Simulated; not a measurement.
The numbers below are computed, except where a source is named.
All-electron atom: Bk2+ in [Rn] 5f8 6d1 (not the ground configuration).

Code: a radial shooting solver on a logarithmic mesh with Libxc functionals. Model: non-relativistic Kohn-Sham, PBE, spin-polarised, spherical densities, point nucleus; open shells are filled with parallel spins first (spin-orbit coupling, left out, can overturn this in heavy ions); relativity is left out, which matters for an element this heavy.

Energy parts (hartree):
| part | energy |
|---|---|
| total | -29103.8031 |
| kinetic | 29098.2821 |
| electron-nucleus | -68995.8611 |
| Hartree | 11268.4550 |
| exchange-correlation | -474.6791 |

Orbitals (lengths in bohr, moments of r in powers of bohr; <r^-3> diverges for s and p1/2; r(90%) holds 90 % of the orbital's charge):
1s down: occ. 1; eigenvalue (hartree) -4121.412; <r^4> 2.647e-07; r(90%) 0.0277; <r> 0.01558
1s up: occ. 1; eigenvalue (hartree) -4121.412; <r^4> 2.647e-07; r(90%) 0.0277; <r> 0.01558
2s up: occ. 1; eigenvalue (hartree) -723.0008; <r^4> 0.00004106; r(90%) 0.0996; <r> 0.06509
2s down: occ. 1; eigenvalue (hartree) -722.9971; <r^4> 0.00004106; r(90%) 0.0996; <r> 0.06509
2p up: occ. 3; eigenvalue (hartree) -700.8076; <r^4> 0.00002537; r(90%) 0.0884; <r> 0.05485; <r^-3> 33200
2p down: occ. 3; eigenvalue (hartree) -700.8054; <r^4> 0.00002537; r(90%) 0.0884; <r> 0.05485; <r^-3> 33200
3s up: occ. 1; eigenvalue (hartree) -185.7755; <r^4> 0.001299; r(90%) 0.235; <r> 0.1614
3s down: occ. 1; eigenvalue (hartree) -185.7350; <r^4> 0.001299; r(90%) 0.235; <r> 0.1614
3p up: occ. 3; eigenvalue (hartree) -174.7909; <r^4> 0.001120; r(90%) 0.227; <r> 0.1528; <r^-3> 7602
3p down: occ. 3; eigenvalue (hartree) -174.7538; <r^4> 0.001120; r(90%) 0.227; <r> 0.1528; <r^-3> 7604
3d up: occ. 5; eigenvalue (hartree) -154.2659; <r^4> 0.0007068; r(90%) 0.203; <r> 0.1321; <r^-3> 1392
3d down: occ. 5; eigenvalue (hartree) -154.2384; <r^4> 0.0007066; r(90%) 0.203; <r> 0.1321; <r^-3> 1392
4s up: occ. 1; eigenvalue (hartree) -48.53442; <r^4> 0.02415; r(90%) 0.485; <r> 0.3411
4s down: occ. 1; eigenvalue (hartree) -48.51930; <r^4> 0.02412; r(90%) 0.484; <r> 0.3411
4p up: occ. 3; eigenvalue (hartree) -43.36712; <r^4> 0.02454; r(90%) 0.488; <r> 0.3396; <r^-3> 2015
4p down: occ. 3; eigenvalue (hartree) -43.35086; <r^4> 0.02451; r(90%) 0.488; <r> 0.3395; <r^-3> 2015
4d up: occ. 5; eigenvalue (hartree) -33.70711; <r^4> 0.02478; r(90%) 0.491; <r> 0.3338; <r^-3> 341.3
4d down: occ. 5; eigenvalue (hartree) -33.68731; <r^4> 0.02473; r(90%) 0.491; <r> 0.3337; <r^-3> 341.2
4f up: occ. 7; eigenvalue (hartree) -20.24778; <r^4> 0.02340; r(90%) 0.485; <r> 0.3166; <r^-3> 90.58
4f down: occ. 7; eigenvalue (hartree) -20.21640; <r^4> 0.02332; r(90%) 0.485; <r> 0.3166; <r^-3> 90.57
5s up: occ. 1; eigenvalue (hartree) -11.09042; <r^4> 0.4026; r(90%) 0.976; <r> 0.6941
5s down: occ. 1; eigenvalue (hartree) -10.95788; <r^4> 0.3996; r(90%) 0.974; <r> 0.6926
5p up: occ. 3; eigenvalue (hartree) -9.02106; <r^4> 0.4786; r(90%) 1.02; <r> 0.7200; <r^-3> 501.8
5p down: occ. 3; eigenvalue (hartree) -8.88335; <r^4> 0.4751; r(90%) 1.02; <r> 0.7184; <r^-3> 505.6
5d up: occ. 5; eigenvalue (hartree) -5.36460; <r^4> 0.7444; r(90%) 1.14; <r> 0.7894; <r^-3> 72.00
5d down: occ. 5; eigenvalue (hartree) -5.21758; <r^4> 0.7421; r(90%) 1.14; <r> 0.7878; <r^-3> 72.61
6s up: occ. 1; eigenvalue (hartree) -1.98567; <r^4> 10.26; r(90%) 2.20; <r> 1.548
6s down: occ. 1; eigenvalue (hartree) -1.88474; <r^4> 10.84; r(90%) 2.23; <r> 1.568
6p up: occ. 3; eigenvalue (hartree) -1.40244; <r^4> 16.79; r(90%) 2.49; <r> 1.731; <r^-3> 78.88
6p down: occ. 3; eigenvalue (hartree) -1.31711; <r^4> 18.09; r(90%) 2.54; <r> 1.761; <r^-3> 74.50
5f up: occ. 7; eigenvalue (hartree) -1.11013; <r^4> 3.675; r(90%) 1.68; <r> 1.074; <r^-3> 10.79
5f down: occ. 1; eigenvalue (hartree) -0.96539; <r^4> 4.167; r(90%) 1.73; <r> 1.093; <r^-3> 10.63
6d up: occ. 1; eigenvalue (hartree) -0.58544; <r^4> 79.55; r(90%) 3.70; <r> 2.458; <r^-3> 6.014
6d down: occ. 0; eigenvalue (hartree) -0.53361; <r^4> 89.47; r(90%) 3.81; <r> 2.532; <r^-3> 5.426

The highest occupied level is 6d up at -15.931 eV. Virial ratio -V/T = 2.00019. The electron density at the nucleus is 6.6e+05 e/bohr^3.

Cost: the calculation behind this took 0.26 s on one thread (processor not recorded).
